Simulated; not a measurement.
Born–Oppenheimer molecular dynamics of F$_{3}$H$_{5}$OSi$_{2}$ (11 atoms, charge 0, multiplicity 1). It starts at the highest image of a converged band. Of that band: Neighbouring images differ by up to 1.8 eV, so the band resolves the path poorly. A vibrational analysis at the climbing image gives one clearly imaginary mode, 1332i cm⁻¹: a first-order saddle point.

Theory: RKS B3LYP-D4/def2-SVP.

| Quantity | Value |
| --- | --- |
| ensemble | NVE (velocity Verlet) |
| time step | 0.5 fs |
| steps asked | 200 |
| starting velocities drawn for | 300 K |
| seed | 10920 |

Frames 5 fs apart, positions in Å, forces in eV/Å.

Velocities at 0 fs (Å/ps):

```
Si 1.71 -1.20 -1.12
H 17.18 -19.41 12.74
F 4.56 6.70 1.38
F 1.74 -2.51 -0.08
F -1.51 2.40 -0.39
O -2.16 -4.95 -1.25
Si -3.92 0.35 2.06
H -28.25 -11.98 17.14
H 4.69 2.68 -14.81
H 23.87 9.95 -19.93
H -11.94 -3.55 -18.51
```

```xyz
11
Properties=species:S:1:pos:R:3:forces:R:3 time_fs=0 energy_less_start_eV=0.000 T=300
Si -0.179 0.130 -0.073 0.00 0.01 0.00
H -0.179 0.696 1.512 0.00 -0.01 0.00
F 1.155 -0.722 0.234 -0.01 0.00 0.01
F 0.009 1.637 -0.613 0.01 0.00 -0.01
F -0.602 -0.587 -1.485 0.00 0.00 0.00
O -1.746 -0.347 0.656 0.00 -0.01 0.01
Si -3.144 -1.203 0.104 0.00 -0.01 0.00
H -2.729 -2.575 -0.270 0.00 0.00 0.00
H -4.064 -1.212 1.268 0.00 0.00 0.00
H -3.720 -0.460 -1.040 0.00 0.00 0.00
H -1.195 0.210 1.496 -0.01 0.00 0.00
11
Properties=species:S:1:pos:R:3:forces:R:3 time_fs=5 energy_less_start_eV=0.087 T=226
Si -0.170 0.124 -0.077 0.44 0.19 0.68
H -0.111 0.602 1.544 -0.34 0.16 -0.57
F 1.179 -0.690 0.240 0.28 -0.42 -0.34
F 0.018 1.625 -0.613 -0.06 0.31 -0.11
F -0.609 -0.575 -1.487 0.01 -0.18 -0.05
O -1.756 -0.372 0.649 0.25 0.13 0.02
Si -3.163 -1.201 0.112 0.02 -0.03 -1.01
H -2.862 -2.627 -0.188 0.18 0.17 -0.07
H -4.080 -1.188 1.236 -0.48 0.23 0.46
H -3.597 -0.431 -1.111 -0.07 -0.33 0.45
H -1.265 0.184 1.435 -0.25 -0.24 0.55
11
Properties=species:S:1:pos:R:3:forces:R:3 time_fs=10 energy_less_start_eV=0.007 T=295
Si -0.157 0.120 -0.076 0.66 0.54 1.03
H -0.110 0.550 1.461 -0.08 0.44 -0.13
F 1.206 -0.662 0.242 0.59 -0.82 -0.66
F 0.026 1.617 -0.616 -0.07 0.58 -0.40
F -0.617 -0.566 -1.489 0.01 -0.28 0.11
O -1.762 -0.394 0.644 -0.01 0.06 0.49
Si -3.183 -1.200 0.113 -0.79 -0.41 0.65
H -2.955 -2.646 -0.121 0.25 0.08 -0.07
H -4.173 -1.115 1.272 0.42 0.21 -0.61
H -3.498 -0.463 -1.103 -0.43 0.11 -0.33
H -1.399 0.097 1.475 -0.55 -0.52 -0.08
11
Properties=species:S:1:pos:R:3:forces:R:3 time_fs=15 energy_less_start_eV=-0.224 T=492
Si -0.139 0.121 -0.067 0.79 1.02 0.69
H -0.132 0.596 1.354 0.10 0.39 0.62
F 1.240 -0.645 0.236 0.60 -1.01 -0.81
F 0.033 1.617 -0.623 -0.02 0.69 -0.82
F -0.624 -0.559 -1.490 0.02 -0.26 0.60
O -1.770 -0.417 0.643 -0.82 -0.71 -0.06
Si -3.208 -1.201 0.117 -0.50 -0.12 -0.61
H -2.991 -2.649 -0.071 0.16 -0.07 -0.02
H -4.197 -0.992 1.201 -0.01 0.12 0.01
H -3.488 -0.487 -1.145 -0.28 -0.12 0.01
H -1.641 -0.085 1.544 -0.05 0.06 0.39
11
Properties=species:S:1:pos:R:3:forces:R:3 time_fs=20 energy_less_start_eV=-0.259 T=523
Si -0.114 0.131 -0.051 0.60 1.44 0.94
H -0.133 0.719 1.361 0.03 -0.35 0.00
F 1.281 -0.640 0.220 0.08 -0.73 -0.68
F 0.040 1.624 -0.640 0.03 0.48 -0.90
F -0.631 -0.556 -1.483 0.14 -0.12 1.16
O -1.790 -0.449 0.648 -1.02 -0.55 1.21
Si -3.238 -1.204 0.117 -0.24 -0.14 -1.81
H -2.993 -2.662 -0.022 -0.11 0.05 0.10
H -4.224 -0.838 1.130 -0.27 -0.04 0.42
H -3.544 -0.536 -1.190 -0.06 -0.30 0.30
H -1.889 -0.275 1.615 0.82 0.26 -0.73
11
Properties=species:S:1:pos:R:3:forces:R:3 time_fs=25 energy_less_start_eV=-0.297 T=556
Si -0.084 0.152 -0.028 0.43 1.10 0.28
H -0.127 0.769 1.377 0.00 -0.62 -0.29
F 1.323 -0.644 0.195 -0.46 -0.27 -0.52
F 0.047 1.638 -0.669 0.07 0.15 -0.59
F -0.636 -0.555 -1.462 0.27 0.08 1.56
O -1.823 -0.489 0.664 -0.45 -0.40 0.09
Si -3.271 -1.208 0.102 -0.85 -0.11 -0.19
H -3.018 -2.668 0.046 -0.25 -0.02 0.11
H -4.290 -0.706 1.131 0.47 -0.55 -0.37
H -3.620 -0.641 -1.190 -0.05 0.13 -0.47
H -1.971 -0.398 1.614 0.81 0.53 0.40
11
Properties=species:S:1:pos:R:3:forces:R:3 time_fs=30 energy_less_start_eV=-0.497 T=727
Si -0.050 0.182 -0.004 0.32 -0.19 -1.78
H -0.121 0.691 1.356 -0.05 0.01 0.69
F 1.360 -0.652 0.163 -0.77 0.20 -0.37
F 0.055 1.653 -0.705 0.13 -0.12 0.00
F -0.638 -0.552 -1.421 0.38 0.23 1.59
O -1.862 -0.535 0.685 0.46 0.23 0.27
Si -3.310 -1.213 0.085 -0.35 -0.23 -0.40
H -3.100 -2.679 0.137 -0.23 -0.07 -0.05
H -4.277 -0.686 1.073 -0.27 -0.21 0.12
H -3.698 -0.732 -1.266 0.30 0.01 0.11
H -1.875 -0.407 1.650 0.07 0.13 -0.19
11
Properties=species:S:1:pos:R:3:forces:R:3 time_fs=35 energy_less_start_eV=-0.480 T=713
Si -0.013 0.211 0.007 0.17 -0.68 -1.44
H -0.122 0.598 1.448 0.08 0.11 -0.30
F 1.387 -0.657 0.127 -0.81 0.60 -0.19
F 0.065 1.667 -0.740 0.21 -0.29 0.64
F -0.635 -0.547 -1.360 0.34 0.19 1.08
O -1.895 -0.577 0.709 0.77 0.52 0.09
Si -3.352 -1.221 0.065 0.14 -0.54 0.23
H -3.233 -2.700 0.215 -0.08 0.09 -0.23
H -4.322 -0.717 1.036 -0.56 0.13 0.17
H -3.711 -0.813 -1.329 0.41 0.09 0.31
H -1.752 -0.379 1.655 -0.68 -0.22 -0.36
11
Properties=species:S:1:pos:R:3:forces:R:3 time_fs=40 energy_less_start_eV=-0.446 T=684
Si 0.025 0.235 0.006 0.22 -0.63 -0.65
H -0.106 0.535 1.486 0.11 0.24 -0.76
F 1.405 -0.655 0.088 -0.44 0.69 -0.05
F 0.077 1.678 -0.768 0.31 -0.24 0.89
F -0.628 -0.540 -1.286 0.00 -0.16 0.12
O -1.919 -0.614 0.731 -0.22 0.01 -1.21
Si -3.393 -1.232 0.048 -0.08 -0.16 2.06
H -3.384 -2.707 0.241 0.11 -0.02 -0.25
H -4.472 -0.728 1.019 0.39 -0.05 -0.67
H -3.633 -0.868 -1.340 0.20 0.35 -0.36
H -1.772 -0.388 1.643 -0.60 -0.03 0.88
11
Properties=species:S:1:pos:R:3:forces:R:3 time_fs=45 energy_less_start_eV=-0.558 T=780
Si 0.066 0.254 -0.002 0.44 -0.23 -1.17
H -0.072 0.533 1.392 -0.19 0.49 0.76
F 1.417 -0.644 0.049 0.29 0.44 0.06
F 0.093 1.685 -0.785 0.41 -0.04 0.74
F -0.621 -0.535 -1.211 -0.59 -0.71 -0.98
O -1.945 -0.648 0.743 -1.01 0.14 1.06
Si -3.434 -1.245 0.046 0.75 0.01 0.30
H -3.512 -2.718 0.210 0.19 -0.10 -0.15
H -4.559 -0.740 0.875 -0.04 0.32 -0.06
H -3.503 -0.852 -1.398 0.08 0.04 0.41
H -1.946 -0.431 1.708 -0.32 -0.37 -0.97
11
Properties=species:S:1:pos:R:3:forces:R:3 time_fs=50 energy_less_start_eV=-0.575 T=794
Si 0.109 0.271 -0.017 0.11 0.80 0.74
H -0.072 0.630 1.408 -0.07 -0.04 -0.30
F 1.433 -0.628 0.010 0.98 0.14 0.22
F 0.115 1.692 -0.792 0.51 0.23 0.35
F -0.622 -0.539 -1.148 -1.12 -1.12 -1.62
O -1.987 -0.682 0.763 -1.68 -0.45 0.05
Si -3.470 -1.258 0.047 1.17 -0.06 -0.84
H -3.596 -2.745 0.145 0.14 0.13 0.04
H -4.650 -0.681 0.709 -0.13 0.30 0.28
H -3.359 -0.822 -1.381 -0.19 -0.13 0.27
H -2.188 -0.527 1.685 0.27 0.20 0.81
11
Properties=species:S:1:pos:R:3:forces:R:3 time_fs=55 energy_less_start_eV=-0.527 T=753
Si 0.153 0.294 -0.028 -0.60 0.63 0.77
H -0.090 0.723 1.381 0.03 -0.42 -0.46
F 1.460 -0.610 -0.026 1.27 0.04 0.33
F 0.143 1.702 -0.796 0.58 0.51 -0.10
F -0.636 -0.556 -1.104 -0.91 -0.75 -1.10
O -2.053 -0.721 0.791 -1.74 -0.21 1.75
Si -3.496 -1.271 0.042 0.07 0.52 -0.47
H -3.650 -2.750 0.090 -0.03 0.01 0.20
H -4.749 -0.567 0.595 0.72 -0.40 -0.02
H -3.256 -0.815 -1.320 -0.26 -0.02 -0.62
H -2.349 -0.602 1.722 0.86 0.09 -0.29
```

Of the whole run (100 fs, mean temperature of the second half 968 K): The conserved energy stayed within 0.054 meV per atom of its start (net change 0.0027 meV per atom), so the integration is sound. The kinetic energy rose, since the run started high on the potential surface and went downhill. It ends in pieces (F3HSi + H4OSi), so much of that is their flight and rotation, not heat. A run of 0.1 ps of so small a system gives no equilibrium averages. The orbitals stay closed-shell, which can raise the energy where a bond breaks towards radicals; this wasn't checked here.

Run time: 5.4 min on 4 threads of Arm Neoverse V1 (shared host), peak memory 0.28 GiB.
